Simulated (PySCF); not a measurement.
Identify the unknown among the candidates.

All candidates are C6H5NO.

* 1H NMR: chemical shifts (computed TMS as zero) by class: 10.30 (1 H), 9.34 (2 H), 7.85 (2 H) ppm [GIAO PBE0/pcSseg-1]
* Dipole: 1.75 D [PBE0/pcSseg-1]
* 13C NMR: chemical shifts (computed TMS as zero) by class: 197.4 (1 C), 157.4 (2 C), 145.6 (1 C), 128.0 (2 C) ppm [GIAO PBE0/pcSseg-1]
* NMR, other nuclei: isotropic shieldings of nuclei other than C and H, by class: -116 (1 N), -355 (1 O) ppm [GIAO PBE0/pcSseg-1]
* Rotational structure: rotational constants A, B, C: 5.590, 1.576, 1.230 GHz [GFN2-xTB]

Electronic properties: PySCF, gas phase, density fitting. Levels stand in brackets. Isolated species at its GFN2-xTB geometry (one conformer only). Each NMR value is the plain mean over a class of atoms that symmetry, rotation or inversion makes alike.

Problem. Which candidate is it?
A. `CC(=O)C#CCC#N`
B. `O=Cc1ccncc1`
C. `C=C(C#N)C(C)=C=O`
D. `C#CCC(=O)CC#N`

Solution. B. It is `O=Cc1ccncc1`. Numbering: `[O:1]=[CH:2][c:3]1[cH:4][cH:5][n:6][cH:7][cH:8]1`. Its formula, C6H5NO, gives 5 degrees of unsaturation: 1 ring and 4 π bonds in the structure found (Kekulé form). 6 carbons fall into 4 classes; from least to most shielded: aldehyde carbon [C2] (197.4 ppm), aromatic CH next to a ring nitrogen [C5/C7] (157.4 ppm, 2 C), substituted aromatic carbon [C3] (145.6 ppm), aromatic CH carbon [C4/C8] (128.0 ppm, 2 C, up to 5.7 ppm apart in this geometry). Hydrogen classes from least to most shielded: 1 H on an aldehyde carbon, C2 (10.30 ppm), 2 H on 2 like atoms (aromatic CH next to a ring nitrogen), C5/C7 (9.34 ppm), 2 H on 2 aromatic CH carbons, C4/C8 (7.85 ppm, a mean of values up to 0.6 ppm apart in this geometry). The other shieldings belong to: -116 ppm, pyridine-type nitrogen [N6]; -355 ppm, aldehyde oxygen [O1]. The optimised geometry has point group Cs and is an asymmetric top.

The others, at the same levels:
- `C#CCC(=O)CC#N` fails: it has 6 carbon classes against 4; its computed 13C shifts are 202.4 (1 C), 119.4 (1 C), 82.5 (1 C), 82.1 (1 C), 34.9 (1 C), 31.6 (1 C) ppm, 1H shifts are 3.66 (2 H), 3.64 (2 H), 1.91 (1 H) ppm and rotational constant A is 2.219 GHz (against 5.590 GHz).
- `CC(=O)C#CCC#N` fails: it has 6 carbon classes against 4; its computed 13C shifts are 187.3 (1 C), 117.8 (1 C), 88.0 (1 C), 86.8 (1 C), 36.3 (1 C), 9.4 (1 C) ppm, 1H shifts are 3.41 (2 H), 2.44 (3 H) ppm and smallest rotational constant is 0.760 GHz (against 1.230 GHz).
- `C=C(C#N)C(C)=C=O` fails: it has 6 carbon classes against 4; its computed 13C shifts are 204.1 (1 C), 125.7 (1 C), 122.2 (1 C), 121.3 (1 C), 41.5 (1 C), 11.3 (1 C) ppm, 1H shifts are 5.79 (1 H), 5.44 (1 H), 1.86 (3 H) ppm and rotational constant A is 2.536 GHz (against 5.590 GHz).

Each candidate is one conformer, not necessarily the lowest. The conformers computed, where there is a choice (atom-mapped SMILES and torsion angles):
- `[O:1]=[CH:2][c:3]1[cH:4][cH:5][n:6][cH:7][cH:8]1`: O1–C2–C3–C4 180°
- `[CH:1]#[C:2][CH2:3][C:4](=[O:5])[CH2:6][C:7]#[N:8]`: C2–C3–C4–O5 -141°, C3–C4–C6–C7 50°
- `[CH2:1]=[C:2]([C:3]#[N:4])[C:5]([CH3:6])=[C:7]=[O:8]`: C1–C2–C5–C6 0°

Cost: 5 timed runs behind this (inputs of 13 atoms) took 12 to 55 s of wall time each (median 17 s), on one thread of various AMD EPYC and Intel Xeon processors (where recorded). Some hosts were shared with other jobs, which can slow a run.
